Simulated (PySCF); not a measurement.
Match the calculated data to a structure.

All candidates are C6H6N2S.

* Triplet: lowest triplet excitation (Tamm–Dancoff): 2.43 eV [TDA B3LYP/def2-SVPD]
* Polarisability: 110.2 au [B3LYP/def2-SVPD]
* Dipole: 2.46 D [B3LYP/def2-SVPD]
* UV, strongest line: among the 8 lowest singlet transitions: S8 at 5.12 eV (242 nm, f = 0.161) [TDDFT B3LYP/def2-SVPD]
* Rotational structure: rotational constants A, B, C: 3.189, 0.962, 0.759 GHz [GFN2-xTB]
* UV, first state: lowest singlet excitation: 2.73 eV (454 nm, f = 0.003) [TDDFT B3LYP/def2-SVPD]

The electronic properties come from PySCF, for the isolated species, density fitting. Levels stand in brackets. Geometry: GFN2-xTB, one conformer, isolated molecule.

**Question.** Which candidate is it?
A. `NC(=S)c1cccnc1`
B. `NC(=S)c1ccncc1`
C. `C[C@@H](C#N)c1nccs1`

**Answer.** A. It is `NC(=S)c1cccnc1`. Numbering: `[NH2:1][C:2](=[S:3])[c:4]1[cH:5][cH:6][cH:7][n:8][cH:9]1`. Its formula, C6H6N2S, gives 5 degrees of unsaturation: 1 ring and 4 π bonds in the structure found (Kekulé form). S1 is mainly HOMO→LUMO (weight 0.97); the largest Löwdin shares of the orbital it empties are 0.75 on the thiocarbonyl sulfur and 0.11 on the thiocarbonyl carbon, of the orbital it fills 0.20 on the thiocarbonyl carbon, 0.20 on the thiocarbonyl sulfur, 0.12 on an aromatic CH next to a ring nitrogen and 0.10 on the substituted aromatic carbon. The optimised geometry has point group C1 and is an asymmetric top.

The others, at the same levels:
- `C[C@@H](C#N)c1nccs1` fails: its computed lowest singlet excitation is 5.28 eV (235 nm, f = 0.001) (against 2.73 eV), lowest triplet excitation (Tamm–Dancoff) is 3.74 eV (against 2.43 eV) and strongest line among the 8 lowest singlet transitions is S2 at 5.37 eV (231 nm, f = 0.102) (against S8 at 5.12 eV).
- `NC(=S)c1ccncc1` fails: its computed strongest line among the 8 lowest singlet transitions is S3 at 4.09 eV (303 nm, f = 0.088) (against S8 at 5.12 eV) and dipole moment is 3.79 D (against 2.46 D).

Each candidate is one conformer, not necessarily the lowest. Dipoles, sizes and rotational constants follow the conformer. The torsions of the flexible species, by atom-mapped SMILES:
- `[NH2:1][C:2](=[S:3])[c:4]1[cH:5][cH:6][cH:7][n:8][cH:9]1`: N1–C2–C4–C5 155°, H–N1–C2–S3 175°, H–N1–C2–S3 1°
- `[CH3:1][C@@H:2]([C:3]#[N:4])[c:5]1[n:6][cH:7][cH:8][s:9]1`: C1–C2–C5–N6 124°
- `[NH2:1][C:2](=[S:3])[c:4]1[cH:5][cH:6][n:7][cH:8][cH:9]1`: N1–C2–C4–C5 -154°, H–N1–C2–S3 -3°, H–N1–C2–S3 -172°

Run times: 3 timed runs behind this (TDDFT B3LYP/def2-SVPD; inputs of 15 atoms) took 50 to 68 s of wall time each, on one thread of Arm Neoverse V1 (where recorded). Some hosts were shared with other jobs, which can slow a run.
